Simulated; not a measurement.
Conformer energy: PBE against B3LYP (VWN5) for 7 period-4 main-group species (kcal/mol; each level at its own relaxed geometries; where no basis is named, def2-TZVP; DFT functionals carry a dispersion term only where D3 is named).

```
species                                                                                                                                                                                 quantity  PBE
--------------------------------------------------  --------------------------------------------------------------------------------------------------------------------------------------------  ---
GeH3(iBu) (SMILES CC(C)[CH2][GeH3]), singlet                                     CC(C)[CH2][GeH3] (Cs) above CC(C)[CH2][GeH3] (C1) [another conformation, C–C–C–Ge torsions 63° against 64/172°]  0.7
C2H6GaN (SMILES [H]/N=[CH]\[GaH][CH3]), singlet                                  [CH3][GaH][CH][NH] (Cs) above [CH3][GaH][CH][NH] (Cs) [another conformation, C–Ga–C–N torsions 0° against 180°]  0.3
C2H10Ge2 (SMILES [CH3][GeH2][GeH2][CH3]), singlet                     [CH3][GeH2][GeH2][CH3] (C2) above [CH3][GeH2][GeH2][CH3] (C2h) [another conformation, C–Ge–Ge–C torsions 63° against 180°]  0.1
C3H10Ga2 (SMILES CC[CH]([GaH2])[GaH2]), singlet                          CC[CH]([GaH2])[GaH2] (Cs) above CC[CH]([GaH2])[GaH2] (C1) [another conformation, C–C–C–Ga torsions 67° against 64/168°]  0.9
C2H8Ge2 (SMILES C=[CH][GeH2][GeH3]), singlet                                    C=[CH][GeH2][GeH3] (Cs) above C=[CH][GeH2][GeH3] (C1) [another conformation, C–C–Ge–Ge torsions 0° against 114°]  0.5
GaF(OH)2, singlet                                                             [OH][Ga]([OH])[F] (Cs) above [OH][Ga]([OH])[F] (C2v) [another conformation, H–O–Ga–O torsions 0/180° against 180°]  0.3
Ge(OH)4 (SMILES [OH][Ge]([OH])([OH])[OH]), singlet  [OH][Ge]([OH])([OH])[OH] (C1) above [OH][Ge]([OH])([OH])[OH] (S4) [another conformation, H–O–Ge–O torsions 2/30/51/58/59/65° against 30/88°]  1.3
```

**Question.** Predict the sign and size of the difference between PBE and B3LYP (VWN5) for these rows.

**Answer.** Over these rows PBE lies above B3LYP (VWN5) in 1 and below it in 4. Mean signed difference -0.06 kcal/mol (median -0.10), mean absolute 0.09 kcal/mol. Range: -0.2 (C3H10Ga2 (SMILES CC[CH]([GaH2])[GaH2]), singlet) to +0.1 (GaF(OH)2, singlet); nearest: C2H6GaN (SMILES [H]/N=[CH]\[GaH][CH3]), singlet; C2H10Ge2 (SMILES [CH3][GeH2][GeH2][CH3]), singlet.

```json
[
 {"species": "GeH3(iBu) (SMILES CC(C)[CH2][GeH3]), singlet", "quantity": "CC(C)[CH2][GeH3] (Cs) above CC(C)[CH2][GeH3] (C1) [another conformation, C–C–C–Ge torsions 63° against 64/172°]", "PBE": "0.7", "B3LYP (VWN5)": "0.8", "PBE − B3LYP (VWN5)": "-0.1"},
 {"species": "C2H6GaN (SMILES [H]/N=[CH]\\[GaH][CH3]), singlet", "quantity": "[CH3][GaH][CH][NH] (Cs) above [CH3][GaH][CH][NH] (Cs) [another conformation, C–Ga–C–N torsions 0° against 180°]", "PBE": "0.3", "B3LYP (VWN5)": "0.3", "PBE − B3LYP (VWN5)": "0.0"},
 {"species": "C2H10Ge2 (SMILES [CH3][GeH2][GeH2][CH3]), singlet", "quantity": "[CH3][GeH2][GeH2][CH3] (C2) above [CH3][GeH2][GeH2][CH3] (C2h) [another conformation, C–Ge–Ge–C torsions 63° against 180°]", "PBE": "0.1", "B3LYP (VWN5)": "0.1", "PBE − B3LYP (VWN5)": "0.0"},
 {"species": "C3H10Ga2 (SMILES CC[CH]([GaH2])[GaH2]), singlet", "quantity": "CC[CH]([GaH2])[GaH2] (Cs) above CC[CH]([GaH2])[GaH2] (C1) [another conformation, C–C–C–Ga torsions 67° against 64/168°]", "PBE": "0.9", "B3LYP (VWN5)": "1.1", "PBE − B3LYP (VWN5)": "-0.2"},
 {"species": "C2H8Ge2 (SMILES C=[CH][GeH2][GeH3]), singlet", "quantity": "C=[CH][GeH2][GeH3] (Cs) above C=[CH][GeH2][GeH3] (C1) [another conformation, C–C–Ge–Ge torsions 0° against 114°]", "PBE": "0.5", "B3LYP (VWN5)": "0.6", "PBE − B3LYP (VWN5)": "-0.1"},
 {"species": "GaF(OH)2, singlet", "quantity": "[OH][Ga]([OH])[F] (Cs) above [OH][Ga]([OH])[F] (C2v) [another conformation, H–O–Ga–O torsions 0/180° against 180°]", "PBE": "0.3", "B3LYP (VWN5)": "0.2", "PBE − B3LYP (VWN5)": "+0.1"},
 {"species": "Ge(OH)4 (SMILES [OH][Ge]([OH])([OH])[OH]), singlet", "quantity": "[OH][Ge]([OH])([OH])[OH] (C1) above [OH][Ge]([OH])([OH])[OH] (S4) [another conformation, H–O–Ge–O torsions 2/30/51/58/59/65° against 30/88°]", "PBE": "1.3", "B3LYP (VWN5)": "1.4", "PBE − B3LYP (VWN5)": "-0.1"}
]
```

Energies are electronic, between relaxed structures, without zero-point terms. B3LYP (VWN5) is itself an approximate functional, so these are differences between two approximations. How the rows were picked: each rests on the lowest structure that B3LYP (VWN5) found for a species, and only if it has the bonds drawn (isomer and cluster sets apart). 9 such values of this class stand on points that pass the checks (modes over 15 cm⁻¹, clear bonding, no singlet with degenerate open orbitals and, where defined, T1 under 0.022 for singlets or 0.03 for open shells and <S²> within 0.1 of the pure value); species with a large T1 in CCSD(T) are not taken. For 8 of them PBE reaches like points (same bonds, angles within 12°, torsions within 30°, angle sums at three-coordinate atoms within 8°) that pass too; the other 1 are left out, so the spread may be understated. These 7, one a species, are a random draw from those not tabulated elsewhere. Differences are taken before rounding.

C2H6GaN (SMILES [H]/N=[CH]\[GaH][CH3]), singlet, C3H10Ga2 (SMILES CC[CH]([GaH2])[GaH2]), singlet: The multiplicity was held at 1; other spin states were not compared, and one may lie lower.
